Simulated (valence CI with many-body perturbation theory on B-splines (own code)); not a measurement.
## E1 transitions of Cm81+

Method: valence CI with perturbative core correlation (CI+MBPT): five valence electrons over a frozen Dirac-Fock core [Ne], radial functions for each j: 11 s, 11 p, 10 d, 8 f, 5 g, 2 h, with the one-electron correlation potential Σ1, the two-electron term Σ2, the three-electron term Σ3, Breit, model QED; selected CI, second order for the rest, scaled by the run's own slope (own B-spline code, finite nucleus).

The last digits are not significant, and no measured levels were compared; by estimate large intervals hold to a few tenths of a per cent, small ones and those within an open d or f shell to about a per cent. Among the levels kept, up to 3400 cm⁻¹ of a level comes from second order outside the variational space, and about a tenth of that is noise between levels of different J, which matters for small intervals.

Lines 51 to 100 of 596 in falling wavelength, among levels below 29501 × 10³ cm⁻¹, chosen from the strongest by gf and those to the six lowest levels. Wavelengths and rates use the calculated energies. Electric multipoles are in the length gauge, E1 and E2 with the static RPA response of the core. Weak lines are less certain than strong ones. Lines between different terms over intervals too small for the method are left out, as are lines whose strength nearly cancels. The highest levels of a list are the least certain.

Levels are named by their leading jj configuration (3d3/2^4 stands for four electrons in 3d with j = 3/2), which in mixed levels can hold well under half, so a name can repeat and another be missing. Letters in brackets count levels of one name in rising energy.

| λ vac (nm) | Upper | Lower | A (s⁻¹) | S (a.u.) |
| --- | --- | --- | --- | --- |
| 4.161 | (3s 3p1/2 3p3/2 3d3/2^2) J=9/2 | (3s 3p1/2 3p3/2^2 3d3/2) J=7/2 [b] | 2.24e+10 | 7.95e-03 |
| 4.146 | (3s 3p1/2^2 3d5/2^2) J=7/2 | (3s^2 3p1/2 3d5/2^2) J=7/2 | 3.36e+10 | 9.45e-03 |
| 4.135 | (3s^2 3p1/2 3d3/2^2) J=5/2 | (3s^2 3p1/2 3p3/2 3d3/2) J=7/2 | 8.01e+10 | 1.68e-02 |
| 4.121 | (3s^2 3p1/2 3d3/2 3d5/2) J=5/2 [b] | (3s^2 3p1/2 3p3/2 3d5/2) J=7/2 [b] | 5.06e+10 | 1.05e-02 |
| 4.110 | (3s^2 3p1/2 3p3/2 3d3/2) J=5/2 [a] | (3s^2 3p1/2 3p3/2^2) J=5/2 | 1.75e+10 | 3.59e-03 |
| 4.109 | (3s 3p1/2 3p3/2^2 3d5/2) J=9/2 [c] | (3s^2 3p3/2^2 3d5/2) J=9/2 | 5.61e+10 | 1.92e-02 |
| 4.105 | (3p1/2^2 3p3/2^2 3d3/2) J=5/2 | (3s 3p1/2 3p3/2^2 3d3/2) J=7/2 [b] | 5.73e+10 | 1.17e-02 |
| 4.097 | (3s^2 3p1/2 3p3/2 3d3/2) J=3/2 [a] | (3s^2 3p1/2 3p3/2^2) J=3/2 | 3.48e+10 | 4.73e-03 |
| 4.094 | (3s 3p1/2 3p3/2^2 3d5/2) J=7/2 [c] | (3s^2 3p3/2^2 3d5/2) J=9/2 | 6.30e+10 | 1.71e-02 |
| 4.090 | (3s 3p1/2^2 3d3/2 3d5/2) J=5/2 [b] | (3s^2 3p1/2 3d3/2 3d5/2) J=7/2 [a] | 4.05e+10 | 8.20e-03 |
| 4.089 | (3s 3p1/2 3p3/2 3d3/2^2) J=5/2 [a] | (3s 3p1/2 3p3/2^2 3d3/2) J=7/2 [a] | 4.18e+10 | 8.46e-03 |
| 4.076 | (3s 3p1/2 3p3/2^2 3d3/2) J=3/2 [b] | (3s 3p1/2 3p3/2^3) J=5/2 | 1.14e+11 | 1.52e-02 |
| 4.039 | (3s 3p1/2^2 3d3/2 3d5/2) J=3/2 [b] | (3s^2 3p1/2 3d3/2 3d5/2) J=5/2 [b] | 6.35e+10 | 8.25e-03 |
| 4.035 | (3s 3p1/2^2 3p3/2 3d5/2) J=7/2 [b] | (3s^2 3p1/2 3p3/2 3d5/2) J=9/2 | 7.81e+10 | 2.03e-02 |
| 4.016 | (3s 3p1/2 3p3/2^2 3d3/2) J=5/2 [e] | (3s^2 3p3/2^2 3d3/2) J=7/2 | 7.81e+10 | 1.50e-02 |
| 4.012 | (3s 3p1/2 3p3/2^2 3d5/2) J=5/2 [c] | (3s^2 3p3/2^2 3d5/2) J=7/2 | 5.05e+10 | 9.65e-03 |
| 4.001 | (3s 3p1/2 3p3/2 3d3/2^2) J=5/2 [e] | (3s^2 3p3/2 3d3/2^2) J=7/2 | 6.80e+10 | 1.29e-02 |
| 3.998 | (3s 3p1/2^2 3d3/2^2) J=5/2 | (3s 3p1/2^2 3p3/2 3d3/2) J=3/2 [b] | 4.33e+10 | 8.19e-03 |
| 3.993 | (3s^2 3p1/2 3p3/2 3d3/2) J=3/2 [b] | (3s^2 3p1/2 3p3/2^2) J=5/2 | 6.26e+10 | 7.87e-03 |
| 3.969 | (3s 3p1/2^2 3p3/2^2) J=1/2 | (3s^2 3p1/2 3p3/2^2) J=3/2 | 1.49e+08 | 9.18e-06 |
| 3.924 | (3p1/2^2 3p3/2^2 3d3/2) J=7/2 | (3s 3p1/2 3p3/2^2 3d3/2) J=9/2 | 1.53e+11 | 3.66e-02 |
| 3.916 | (3s^2 3p1/2 3p3/2 3d3/2) J=5/2 [a] | (3s^2 3p1/2 3p3/2^2) J=3/2 | 8.72e+08 | 1.55e-04 |
| 3.903 | (3s^2 3p1/2 3p3/2 3d3/2) J=7/2 | (3s^2 3p1/2 3p3/2^2) J=5/2 | 4.93e+09 | 1.16e-03 |
| 3.899 | (3p1/2^2 3p3/2^2 3d3/2) J=1/2 | (3s 3p1/2 3p3/2^2 3d3/2) J=3/2 [b] | 1.54e+11 | 9.00e-03 |
| 3.874 | (3s 3p1/2^2 3p3/2 3d3/2) J=1/2 [b] | (3s^2 3p1/2 3p3/2 3d3/2) J=3/2 [b] | 1.22e+11 | 6.98e-03 |
| 3.847 | (3s^2 3p1/2^2 3d3/2) J=3/2 | (3s^2 3p1/2^2 3p3/2) J=3/2 | 2.43e+10 | 2.74e-03 |
| 3.838 | (3s^2 3p1/2 3p3/2 3d3/2) J=1/2 [a] | (3s^2 3p1/2 3p3/2^2) J=3/2 | 1.21e+10 | 6.78e-04 |
| 3.826 | (3s 3p1/2^2 3p3/2 3d5/2) J=7/2 [b] | (3s^2 3p1/2 3p3/2 3d5/2) J=7/2 [a] | 3.66e+10 | 8.10e-03 |
| 3.606 | (3p1/2^2 3p3/2^2 3d3/2) J=5/2 | (3s 3p1/2 3p3/2^2 3d3/2) J=7/2 [a] | 6.58e+10 | 9.14e-03 |
| 3.587 | (3s^2 3p1/2 3d3/2 3d5/2) J=9/2 | (3s^2 3p1/2 3p3/2 3d5/2) J=9/2 | 2.93e+10 | 6.68e-03 |
| 3.437 | (3s^2 3p1/2 3p3/2 3d3/2) J=1/2 [b] | (3s^2 3p1/2 3p3/2^2) J=1/2 | 5.56e+09 | 2.23e-04 |
| 3.414 | (3s^2 3p1/2 3p3/2 3d3/2) J=5/2 [b] | (3s^2 3p1/2 3p3/2^2) J=5/2 | 6.72e+09 | 7.92e-04 |
| 3.385 | (3s^2 3p1/2 3p3/2 3d3/2) J=3/2 [c] | (3s^2 3p1/2 3p3/2^2) J=1/2 | 3.06e+09 | 2.35e-04 |
| 3.279 | (3s^2 3p1/2 3p3/2 3d3/2) J=5/2 [b] | (3s^2 3p1/2 3p3/2^2) J=3/2 | 1.38e+09 | 1.44e-04 |
| 3.193 | (3s^2 3p1/2 3p3/2 3d3/2) J=3/2 [c] | (3s^2 3p1/2 3p3/2^2) J=5/2 | 1.21e+10 | 7.79e-04 |
| 3.117 | (3s^2 3p1/2 3p3/2 3d3/2) J=1/2 [b] | (3s^2 3p1/2 3p3/2^2) J=3/2 | 1.69e+10 | 5.06e-04 |
| 3.074 | (3s^2 3p1/2 3p3/2 3d3/2) J=3/2 [c] | (3s^2 3p1/2 3p3/2^2) J=3/2 | 1.39e+09 | 7.98e-05 |
| 2.382 | (3s 3p1/2^2 3d5/2^2) J=7/2 | (3s^2 3p1/2 3d3/2 3d5/2) J=5/2 [c] | 1.79e+11 | 9.58e-03 |
| 2.178 | (3s^2 3p1/2 3p3/2 3d5/2) J=3/2 [a] | (3s^2 3p1/2 3p3/2^2) J=1/2 | 7.55e+09 | 1.54e-04 |
| 2.168 | (3s^2 3p1/2 3p3/2 3d5/2) J=7/2 [a] | (3s^2 3p1/2 3p3/2^2) J=5/2 | 3.84e+09 | 1.54e-04 |
| 2.161 | (3s 3p1/2^2 3d3/2 3d5/2) J=7/2 [b] | (3s 3p1/2^2 3p3/2 3d3/2) J=5/2 [b] | 4.29e+11 | 1.71e-02 |
| 2.125 | (3s 3p1/2^2 3d5/2^2) J=5/2 | (3s 3p1/2^2 3p3/2 3d5/2) J=3/2 [b] | 3.00e+11 | 8.52e-03 |
| 2.117 | (3s 3p1/2^2 3d5/2^2) J=9/2 | (3s 3p1/2^2 3p3/2 3d5/2) J=7/2 [b] | 2.56e+11 | 1.20e-02 |
| 2.115 | (3s^2 3p3/2^2 3d5/2) J=1/2 | (3s^2 3p3/2^3) J=3/2 | 5.00e+11 | 4.67e-03 |
| 2.114 | (3s 3p1/2^2 3d5/2^2) J=7/2 | (3s^2 3p1/2 3d3/2 3d5/2) J=5/2 [b] | 3.67e+11 | 1.37e-02 |
| 2.111 | (3s^2 3p1/2 3d5/2^2) J=3/2 | (3s^2 3p1/2 3p3/2 3d5/2) J=1/2 | 5.51e+11 | 1.02e-02 |
| 2.096 | (3s^2 3p1/2 3p3/2 3d5/2) J=3/2 [a] | (3s^2 3p1/2 3p3/2^2) J=5/2 | 8.61e+10 | 1.57e-03 |
| 2.090 | (3s^2 3p1/2 3d5/2^2) J=9/2 | (3s^2 3p1/2 3p3/2 3d5/2) J=7/2 [b] | 1.54e+12 | 6.93e-02 |
| 2.089 | (3s 3p1/2 3p3/2^2 3d5/2) J=7/2 [b] | (3s 3p1/2 3p3/2^3) J=5/2 | 1.24e+11 | 4.46e-03 |
| 2.089 | (3s^2 3p1/2 3d5/2^2) J=7/2 | (3s^2 3p1/2 3p3/2 3d5/2) J=5/2 [b] | 1.66e+12 | 5.96e-02 |

Timing: the run behind this needed 2.4 min (wall time) on one thread of Arm Neoverse V1. The host was shared, so the time is rough.
